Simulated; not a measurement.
Two isomers of C2H7ClGe: A = `C[CH2][GeH2][Cl]`, B = `C[CH](Cl)[GeH3]`.

Calculated with an electronic-structure code (gas phase, PBE0-D4/def2-TZVP geometries, no zero-point term in ΔE). CCSD(T)/CBS is the MP2 limit (def2-TZVPP, def2-QZVPP) plus CCSD(T) − MP2 in def2-TZVPP, frozen cores. Functionals use def2-TZVPP. B3LYP here is the variant with VWN-RPA as its local correlation; programs differ in this. For Ge outer-core shells are correlated without core-valence functions, which leaves a few kJ/mol of doubt a bond. Scalar relativity is left out up to krypton. Each species was taken in one conformer, which may not be the lowest.

Which isomer does CCSD(T)/CBS put lower? Give the gap. (Estimate.)

Computed: A, by 140.0 kJ/mol.

Give E(B) − E(A) in kJ/mol with B3LYP-D4, HF/def2-TZVPP, r2SCAN-D4, CCSD/def2-TZVPP, B3LYP, B2PLYP, ωB97M-V. (An estimate is asked.)

The calculation gave: B3LYP-D4 142.3, HF/def2-TZVPP 157.4, r2SCAN-D4 143.1, CCSD/def2-TZVPP 144.7, B3LYP 144.3, B2PLYP 144.6, ωB97M-V 143.0. None reverses the order clearly.

Largest T1 diagnostic: 0.010.

From PBE to PBE0 (25 % exact exchange), in def2-TZVPP and without D4, E(B) − E(A) moves by +5.8 kJ/mol. In def2-TZVPP, CCSD(T) changes the Hartree–Fock value by −15.6 kJ/mol (the triples alone add −2.9 kJ/mol) and MP2 changes it by −12.2 kJ/mol.

Wall times of runs on species here (11 atoms): PBE0-D4/def2-TZVPP single point (2 runs), 2.9 s each; B97M-V/def2-TZVPP single point, 8.5 s; PBE0-D4/def2-TZVP relaxation (2 runs), 18 s each; CCSD(T)/def2-TZVPP single point (2 runs), 2.4 to 2.5 min each. They ran on 4 threads of Arm Neoverse V2 (where recorded). Some hosts were shared, so the times are rough. The program was a development build.
